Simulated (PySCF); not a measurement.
Isomers of C5H3N3S.

All values: PBE0/def2-SVPD (PySCF) at GFN2-xTB geometries, gas phase, one conformer each. Core orbitals are frozen in the response; Δα² is half the sum of the squared differences of the principal polarisabilities.

Question: Rank by dipole moment, highest first.
A. `[CH2:1]=[CH:2][c:3]1[n:4][c:5]([C:6]#[N:7])[n:8][s:9]1` with C1–C2–C3–N4 180°
B. `[CH2:1]=[CH:2][c:3]1[n:4][s:5][n:6][c:7]1[C:8]#[N:9]` with C1–C2–C3–N4 0°
C. `[CH:1]#[C:2][c:3]1[n:4][s:5][c:6]([N:7]=[CH2:8])[n:9]1` with S5–C6–N7–C8 136°
D. `[H]/[N:9]=[CH:8]\[c:7]1[c:3]([C:2]#[N:1])[s:4][n:5][cH:6]1` with C6–C7–C8–N9 180°

Answer: A (6.34 D), B (3.41 D), D (3.19 D), C (2.83 D).

Question: Rank by mean static polarisability, highest first.
A. `[CH2:1]=[CH:2][c:3]1[n:4][c:5]([C:6]#[N:7])[n:8][s:9]1` with C1–C2–C3–N4 180°
B. `[CH:1]#[C:2][c:3]1[n:4][s:5][c:6]([N:7]=[CH2:8])[n:9]1` with S5–C6–N7–C8 136°
C. `[H]/[N:9]=[CH:8]\[c:7]1[c:3]([C:2]#[N:1])[s:4][n:5][cH:6]1` with C6–C7–C8–N9 180°

Answer: B (15.20 Å³), A (14.40 Å³), C (13.90 Å³).

Question: Rank by polarisability anisotropy Δα, highest first.
A. `[N:1]#[C:2]/[CH:3]=[CH:4]/[c:5]1[cH:6][n:7][s:8][n:9]1` with C3–C4–C5–C6 180°
B. `[CH2:1]=[CH:2][c:3]1[n:4][s:5][n:6][c:7]1[C:8]#[N:9]` with C1–C2–C3–N4 0°
C. `[H]/[N:9]=[CH:8]\[c:7]1[c:3]([C:2]#[N:1])[s:4][n:5][cH:6]1` with C6–C7–C8–N9 180°
D. `[CH2:1]=[CH:2][c:3]1[n:4][c:5]([C:6]#[N:7])[n:8][s:9]1` with C1–C2–C3–N4 180°
E. `[CH:1]#[C:2][c:3]1[n:4][s:5][c:6]([N:7]=[CH2:8])[n:9]1` with S5–C6–N7–C8 136°

Answer: A (15.46 Å³), D (12.65 Å³), E (11.72 Å³), B (9.53 Å³), C (9.26 Å³).

All values together:

| SMILES | μ (D) | HOMO (eV) | LUMO (eV) | α (Å³) | Δα (Å³) |
| --- | --- | --- | --- | --- | --- |
| C=Cc1nsnc1C#N | 3.41 | -7.78 | -2.67 | 14.26 | 9.53 |
| [H]/N=C\c1cnsc1C#N | 3.19 | -8.12 | -3.11 | 13.90 | 9.26 |
| C#Cc1nsc(N=C)n1 | 2.83 | -7.16 | -2.30 | 15.20 | 11.72 |
| C=Cc1nc(C#N)ns1 | 6.34 | -7.94 | -2.87 | 14.40 | 12.65 |
| N#C/C=C/c1cnsn1 | 3.39 | -7.75 | -2.94 | 15.16 | 15.46 |

Conformers: `[CH2:1]=[CH:2][c:3]1[n:4][s:5][n:6][c:7]1[C:8]#[N:9]` with C1–C2–C3–N4 0°; `[H]/[N:9]=[CH:8]\[c:7]1[c:3]([C:2]#[N:1])[s:4][n:5][cH:6]1` with C6–C7–C8–N9 180°; `[CH:1]#[C:2][c:3]1[n:4][s:5][c:6]([N:7]=[CH2:8])[n:9]1` with S5–C6–N7–C8 136°; `[CH2:1]=[CH:2][c:3]1[n:4][c:5]([C:6]#[N:7])[n:8][s:9]1` with C1–C2–C3–N4 180°; `[N:1]#[C:2]/[CH:3]=[CH:4]/[c:5]1[cH:6][n:7][s:8][n:9]1` with C3–C4–C5–C6 180°.

Cost: 5 timed runs behind this (TDDFT PBE0/def2-SVPD; inputs of 12 atoms) took 38 to 62 s of wall time each (median 41 s), on one thread of Arm Neoverse N1 or Arm Neoverse V1. The hosts were shared with other jobs, which can slow a run.
